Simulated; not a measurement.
Problem. Species: Rf+. Configuration: [Rn] 5f14 7s2 7p1 (not the ground configuration). Calculated with a radial shooting solver on a logarithmic mesh with Libxc functionals: Dirac Kohn-Sham, PBE, spin-unpolarised, spherical densities, point nucleus; open shells fill j = l - 1/2 first.

Spin-orbit splittings of the eigenvalues, e(l+1/2) - e(l-1/2), with zeta = 2 splitting/(2l+1) and mean radii in bohr:

shell  occ.  splitting (eV)  zeta (eV)  <r> j=l-1/2  <r> j=l+1/2
2p        6            7211       4807      0.03659      0.04864
3p        6            1714       1143       0.1129       0.1344
3d       10           317.4      126.9       0.1151       0.1211
4p        6               ?          ?       0.2574       0.2977
4d       10           81.64      32.66       0.2904       0.3016
4f       14           23.20      6.628       0.2827       0.2880
5p        6           126.8      84.55       0.5390       0.6225
5d       10           18.45      7.379       0.6734       0.7010
5f       14           2.990     0.8543       0.9257       0.9546
6p        6           20.80      13.87        1.255        1.520
6d        0           1.228     0.4910        2.260        2.416
7p        1           2.034      1.356        3.587        4.282

Estimate the 4p splitting.

Solution. 473.5 eV (zeta = 315.7 eV).

The run behind this took 4.2 s of wall time on one thread (processor not recorded).
